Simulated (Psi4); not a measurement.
CF, charge +1, singlet, at a GFN2-xTB geometry (a state made from the parent by changing its charge); Psi4 with MP2/aug-cc-pVDZ.

Psi4 was given this input:
```
memory 2 GB

molecule {
1 1
  C    -0.00000000   -0.00000000   -0.68023759
  F     0.00000000    0.00000000    0.45349173
}

set basis aug-cc-pvdz

energy('mp2')
print_variables()
```

The log (banner, timings and long lists left out):

```
    SCF Algorithm Type (re)set to DF.

   => Loading Basis Set <=

    Name: AUG-CC-PVDZ
    Role: ORBITAL
    Keyword: BASIS

         ---------------------------------------------------------
                                   SCF
               by Justin Turney, Rob Parrish, Andy Simmonett
                          and Daniel G. A. Smith
                              RHF Reference
         ---------------------------------------------------------

  ==> Geometry <==

    Molecular point group: c2v
    Full point group: C_inf_v

    Geometry (in Angstrom), charge = 1, multiplicity = 1:

       Center              X                  Y                   Z               Mass
    ------------   -----------------  -----------------  -----------------  -----------------
         C            0.000000000000     0.000000000000    -0.694843750038    12.000000000000
         F            0.000000000000     0.000000000000     0.438885569962    18.998403162730

  Running in c2v symmetry.

  Rotational constants: A = ************  B =      1.78328  C =      1.78328 [cm^-1]
  Rotational constants: A = ************  B =  53461.28823  C =  53461.28823 [MHz]
  Nuclear repulsion =   25.204931081944675

  Charge       = 1
  Multiplicity = 1
  Electrons    = 14
  Nalpha       = 7
  Nbeta        = 7

  ==> Algorithm <==

  SCF Algorithm Type is DF.
  DIIS enabled.
  MOM disabled.
  Fractional occupation disabled.
  Guess Type is SAD.
  Energy threshold   = 1.00e-08
  Density threshold  = 1.00e-08
  Integral threshold = 1.00e-12

  ==> Primary Basis <==

  Basis Set: AUG-CC-PVDZ
    Blend: AUG-CC-PVDZ
    Number of shells: 18
    Number of basis functions: 46
    Number of Cartesian functions: 50
    Spherical Harmonics?: true
    Max angular momentum: 2

   => Loading Basis Set <=

    Name: (AUG-CC-PVDZ AUX)
    Role: JKFIT
    Keyword: DF_BASIS_SCF

  ==> Integral Setup <==

  SCF_SUBTYPE=INCORE selected. In-core MEM_DF algorithm will be used.
  Using in-core AOs.

  ==> MemDFJK: Density-Fitted J/K Matrices <==

    J tasked:                   Yes
    K tasked:                   Yes
    wK tasked:                   No
    Algorithm:                 Core
    Schwarz Cutoff:           1E-12
    Mask sparsity (%):       0.0000
    Fitting Condition:        1E-10

   => Auxiliary Basis Set <=

  Basis Set: (AUG-CC-PVDZ AUX)
    Blend: AUG-CC-PVDZ-JKFIT
    Number of shells: 56
    Number of basis functions: 172
    Number of Cartesian functions: 202
[...]
  @DF-RHF Final Energy:  -136.85881210008850
    Total Energy =                       -136.8588121000884996
[...]

  //>>>>>>>>>>>>>>>>>>>>>>>>>>>>>>>>>>>//
  //               DFMP2               //
  //<<<<<<<<<<<<<<<<<<<<<<<<<<<<<<<<<<<//

   => Loading Basis Set <=

    Name: (AUG-CC-PVDZ AUX)
    Role: RIFIT
    Keyword: DF_BASIS_MP2

	 --------------------------------------------------------
	                          DF-MP2
	      2nd-Order Density-Fitted Moller-Plesset Theory

	        Rob Parrish, Justin Turney, Andy Simmonett,
	           Ed Hohenstein, and C. David Sherrill
	 --------------------------------------------------------

   => Auxiliary Basis Set <=

  Basis Set: (AUG-CC-PVDZ AUX)
    Blend: AUG-CC-PVDZ-RI
    Number of shells: 44
    Number of basis functions: 144
    Number of Cartesian functions: 172
    Spherical Harmonics?: true
    Max angular momentum: 3

	 --------------------------------------------------------
	                 NBF =    46, NAUX =   144
	 --------------------------------------------------------
	   CLASS    FOCC     OCC    AOCC    AVIR     VIR    FVIR
	   PAIRS       0       7       7      39      39       0
	 --------------------------------------------------------

	-----------------------------------------------------------
	 ==================> DF-MP2 Energies <====================
	-----------------------------------------------------------
	 Reference Energy          =    -136.8588121000884996 [Eh]
	 Singles Energy            =      -0.0000000000000000 [Eh]
	 Same-Spin Energy          =      -0.0751109783562971 [Eh]
	 Opposite-Spin Energy      =      -0.2150203678021171 [Eh]
	 Correlation Energy        =      -0.2901313461584142 [Eh]
	 Total Energy              =    -137.1489434462469035 [Eh]
	-----------------------------------------------------------
	 ================> DF-SCS-MP2 Energies <==================
	-----------------------------------------------------------
	 SCS Same-Spin Scale       =       0.3333333333333333 [-]
	 SCS Opposite-Spin Scale   =       1.2000000000000000 [-]
	 SCS Same-Spin Energy      =      -0.0250369927854324 [Eh]
	 SCS Opposite-Spin Energy  =      -0.2580244413625404 [Eh]
	 SCS Correlation Energy    =      -0.2830614341479728 [Eh]
	 SCS Total Energy          =    -137.1418735342364812 [Eh]
	-----------------------------------------------------------

  Variable Map:
  ----------------------------------------------------------------------------
[...]
  Array Variable Map:
  ----------------------------------------------------------------------------
[...]
[...]
```
